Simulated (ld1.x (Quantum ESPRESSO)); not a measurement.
# Configuration tests for Cf (Z = 98) (TM semilocal)

Cf, norm-conserving Troullier–Martins (semilocal form), made with ld1.x (Quantum ESPRESSO) 7.5 (LDA (PZ), scalar-relativistic). Core [Rn], reference 5f10 6d0 7s1 7p0 (charge +1). Waves: 7p (bound, empty): rc 3.90 bohr; 6d (bound, empty): rc 3.45 bohr; 5f (bound): rc 1.55 bohr; 7s (bound): rc 2.50 bohr. Local part: the s channel. Core correction: a·sin(br)/r model core inside 1.45 bohr.

Energies are relative to the spin-unpolarised reference configuration 5f10 6d0 7s1 7p0; without spin polarisation the order of configurations can differ from experiment. Spin-polarised rows fill each open shell by Hund’s rule, majority spin first.

| valence configuration | charge | ΔE all-electron (eV) | error AE − PS (meV) |
| --- | --- | --- | --- |
| 5f10 6d0 7s2 7p0 | 0 | -6.862 | +0.6 |
| 5f10 6d0 7s0 7p0 | +2 | 12.594 | -40 |
| 5f9 6d0 7s0 7p0 | +3 | 38.341 | -858 |
| 5f10 6d0 7s1 7p1 | 0 | -3.465 | +3.6 |
| 5f10 6d0 7s0 7p1 | +1 | 4.465 | -21 |
| 5f10 6d0 7s0 7p2 | 0 | 0.284 | -18 |
| 5f10 6d0 7s1 7p0 (spin-polarised) | +1 | -2.279 | +1121 |
| 5f10 6d0 7s2 7p0 (spin-polarised) | 0 | -8.854 | +1138 |

(1) What are ΔE and the potential's error for 5f9 6d0 7s2 7p0?

Results:

(1) ΔE = 3.295 eV all-electron; the error (AE − PS) is -357 meV.

The calculation behind this took 2.8 s of wall time on one thread (processor not recorded).
